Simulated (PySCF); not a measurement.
C6H8Si.
SMILES with atom numbers: `[CH:1]#[C:2][SiH:3]1[CH2:4][CH:5]=[CH:6][CH2:7]1` (hydrogens: H8 on C1; H9 on Si3; H10, H11 on C4; H12 on C5; H13 on C6; H14, H15 on C7)

Method used: core-valence-separated Tamm–Dancoff BHandHLYP/aug-pcX-1 (pcseg-1 on H, def2-SVPD on Si) in PySCF, non-relativistic, gas phase, PBE0-D3(BJ)/def2-SVP geometry. No empirical shift is added; at this level the pattern usually sits a few eV under experiment.

Task: Give energies, oscillator strengths and core holes at the C K edge.

Result: 
| E (eV) | f | core hole on | main final orbital | polarisation |
| --- | --- | --- | --- | --- |
| 282.83 | 0.1056 | C2 | LUMO+1/LUMO+3 (2 roots, f summed) | across the triple bond |
| 282.90 | 0.1260 | C5/C6 | LUMO+6 (2 roots, f summed) | – |
| 283.13 | 0.0525 | C1 | LUMO+1 (56 %) | across the triple bond |
| 283.19 | 0.0535 | C1 | LUMO+3 (30 %) | across the triple bond |
| 285.24 | 0.0181 | C4/C7 | LUMO+1 (2 roots, f summed) | – |
| 285.53 | 0.0343 | C4/C7 | spread (2 roots, f summed) | – |
| 285.58 | 0.0183 | C4/C7 | LUMO+6 (2 roots, f summed) | – |
| 285.83 | 0.0296 | C5/C6 | LUMO (2 roots, f summed) | – |
| 285.96 | 0.0261 | C4/C7 | spread (2 roots, f summed) | – |
| 285.98 | 0.0119 | C1 | LUMO+2 (52 %) | along the triple bond |
| 286.21 | 0.0006 | C2 | LUMO (40 %) | – |
| 286.22 | 0.0256 | C4/C7 | spread (2 roots, f summed) | – |
| 286.47 | 0.0088 | C2 | LUMO+1 (36 %) | across the triple bond |
| 286.57 | 0.0092 | C2 | spread | mixed |
| 286.69 | 0.0083 | C5/C6 | LUMO+1 (2 roots, f summed) | – |
| 286.76 | 0.0080 | C4/C7 | LUMO+3 (2 roots, f summed) | – |

The first line with a tenth or more of the strongest one's intensity is at 282.83 eV (f = 0.106, sum of 2), with the hole on C2 (alkyne carbon), polarised across the triple bond: a 1s→π* resonance. The strongest listed is at 282.90 eV (f = 0.126, sum of 2; C5/C6).

Roots within 0.03 eV whose holes lie on the same, on equivalent or on shared atoms are summed into one line, and the highest roots are left out, as the search may have cut off their partners. Final orbitals are the ground state's empty Kohn–Sham orbitals. A dash: too weak, shared between unlike atoms, or no plane or axis to refer to.

Task: What length of transition dipole belongs to the line at 283.13 eV?

Result: From f = (2/3) ΔE |μ|² in atomic units, with ΔE = 10.405 Eh and f = 0.0525: |μ| = 0.087 au = 0.22 D.

Only the lowest roots of each edge were sought.

Cost: about 40 s of CPU time on one thread; the machine was shared, so the figure is rough.
